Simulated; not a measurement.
Results of a calculation; reference values are marked as such.
All-electron atom: Gd IV in [Kr] 4d10 4f(5/2: 6, 7/2: 2) 5s2 5p(1/2: 2, 3/2: 3) (not the ground configuration).

Level of theory: Dirac Kohn-Sham, BLYP, spin-unpolarised, spherical densities, finite nucleus; Fermi nuclear charge, rms radius 5.1569 fm (a radial shooting solver on a logarithmic mesh with Libxc functionals).

Energy parts (hartree):
| part | energy |
|---|---|
| total | -11278.0369 |
| kinetic | 12297.0362 |
| electron-nucleus | -27656.8830 |
| Hartree | 4332.0467 |
| exchange-correlation | -250.2368 |

Orbitals (lengths in bohr, moments of r in powers of bohr):
| orbital | occ. | eigenvalue (hartree) | <r> | <r^2> | <r^4> |
|---|---|---|---|---|---|
| 1s1/2 | 2 | -1840.017 | 0.02191 | 0.0006549 | 1.141e-06 |
| 2s1/2 | 2 | -304.2813 | 0.09274 | 0.01021 | 0.0001808 |
| 2p1/2 | 2 | -289.0146 | 0.07745 | 0.007415 | 0.0001118 |
| 2p3/2 | 4 | -263.4301 | 0.08429 | 0.008649 | 0.0001469 |
| 3s1/2 | 2 | -67.97472 | 0.2440 | 0.06816 | 0.007029 |
| 3p1/2 | 2 | -61.35054 | 0.2336 | 0.06348 | 0.006389 |
| 3p3/2 | 4 | -56.10215 | 0.2467 | 0.07055 | 0.007834 |
| 3d3/2 | 4 | -44.64987 | 0.2187 | 0.05631 | 0.005670 |
| 3d5/2 | 6 | -43.50581 | 0.2228 | 0.05829 | 0.006040 |
| 4s1/2 | 2 | -14.26097 | 0.5537 | 0.3464 | 0.1748 |
| 4p1/2 | 2 | -11.68411 | 0.5659 | 0.3647 | 0.1994 |
| 4p3/2 | 4 | -10.52129 | 0.5958 | 0.4040 | 0.2448 |
| 4d3/2 | 4 | -6.27673 | 0.6332 | 0.4657 | 0.3546 |
| 4d5/2 | 6 | -6.06762 | 0.6439 | 0.4814 | 0.3792 |
| 4f5/2 | 6 | -1.10329 | 0.8886 | 1.039 | 2.965 |
| 4f7/2 | 2 | -1.07708 | 0.9020 | 1.073 | 3.183 |
| 5s1/2 | 2 | -2.67403 | 1.337 | 2.009 | 5.943 |
| 5p1/2 | 2 | -1.96709 | 1.491 | 2.515 | 9.621 |
| 5p3/2 | 3 | -1.80695 | 1.579 | 2.820 | 12.08 |

The highest occupied level is 4f7/2 at -29.309 eV. Summed over all electrons, <r^2> = 34.87 bohr^2, which gives a Langevin (diamagnetic) susceptibility term of -27.6 x 10^-6 cm^3/mol. The density falls to 0.001 e/bohr^3 at r = 3.29 bohr.

The run behind this took 0.14 s of wall time on one thread (processor not recorded).
